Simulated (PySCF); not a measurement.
The dipole of `C#C[SiH2]CC` from its density and from atomic charges.

Coordinates (GFN2-xTB, Å) and charges (e) from the PBE0/pcSseg-1 density (PySCF):

```csv
atom,x,y,z,Mulliken,IAO,Hirshfeld,ESP-fitted
C1,2.513,1.404,-0.336,-0.1982,-0.1941,-0.0883,-0.3569
C2,1.808,0.431,-0.372,-0.1799,-0.3253,-0.1527,-0.1338
Si3,0.701,-1.053,-0.417,+0.6916,+0.7754,+0.3623,+0.3700
C4,-0.844,-0.664,0.629,-0.5707,-0.5295,-0.1512,-0.0257
C5,-1.607,0.558,0.131,-0.2932,-0.4108,-0.1172,-0.1707
H6,3.135,2.253,-0.305,+0.0631,+0.2017,+0.0965,+0.3017
H7,1.424,-2.196,0.155,-0.0847,-0.1159,-0.0733,-0.0967
H8,0.326,-1.305,-1.814,-0.0798,-0.1187,-0.0725,-0.0775
H9,-0.553,-0.502,1.669,+0.1469,+0.1492,+0.0412,+0.0274
H10,-1.513,-1.528,0.630,+0.1419,+0.1457,+0.0398,+0.0180
H11,-2.482,0.752,0.750,+0.1189,+0.1420,+0.0409,+0.0485
H12,-1.943,0.411,-0.893,+0.1166,+0.1366,+0.0386,+0.0446
H13,-0.970,1.440,0.155,+0.1275,+0.1436,+0.0357,+0.0511
```

Task: What dipole does each set of charges give (1 e·Å = 4.803 D), and what does the density give?

Result: The full density gives (-0.46, 0.26, 0.35) D, 0.63 D in size; dipole vectors point from the negative to the positive end.

| scheme | μx | μy | μz | size (D) | share of the full size (%) | angle to the full dipole (°) |
| --- | --- | --- | --- | --- | --- | --- |
| Mulliken | -1.33 | -1.95 | -0.48 | 2.41 | 382 | 93 |
| IAO | -0.27 | -0.82 | -0.19 | 0.88 | 140 | 106 |
| Hirshfeld | -0.23 | -0.22 | 0.05 | 0.33 | 52 | 72 |
| ESP-fitted | -0.48 | 0.26 | 0.35 | 0.65 | 103 | 2 |

Task: Which set comes closest?

Result: Length of the difference vector: ESP-fitted 0.02 D, Hirshfeld 0.61 D, IAO 1.22 D, Mulliken 2.52 D. Closest: ESP-fitted. ESP charges are fitted to the potential around the molecule, whose slowest-falling term is the dipole's. 

Task: What is left for the Hirshfeld atoms' own dipoles?

Result: The shares of the density sum to the whole, so what Σ q r misses lies in dipoles about the nuclei. The atomic dipoles sum to (-0.46, 0.26, 0.35) − (-0.23, -0.22, 0.05) = (-0.23, 0.48, 0.30) D, 0.61 D in size.

Task: With the origin at the mean of the coordinates, (0.000, 0.000, -0.001) Å, which are the largest single terms, by size, of the Mulliken dipole along the direction of the full one?

Result: Si3 -3.90, C5 -2.07, C4 -1.86, H11 +1.44, C1 +1.35 D; all 13 atoms together -0.12 D. The single terms depend on the origin, their sum doesn't.

Task: Give the size of the full dipole in other units.

Result: 0.63 D = 0.248 au = 0.131 e·Å = 2.10 × 10⁻³⁰ C·m.

One conformer (not necessarily the lowest) at the GFN2-xTB geometry, without solvent, vibrations or thermal averaging.

These values come from a run that also computed NMR shieldings. Time: 15 s of wall time (grids of density and orbitals included); peak memory 0.65 GiB. Hardware: an Arm Neoverse V2 with one thread, shared host with 48 logical CPUs at a one-minute load of 40.

The values belong to the conformer `[CH:1]#[C:2][SiH2:3][CH2:4][CH3:5]`: C2–Si3–C4–C5 59°.
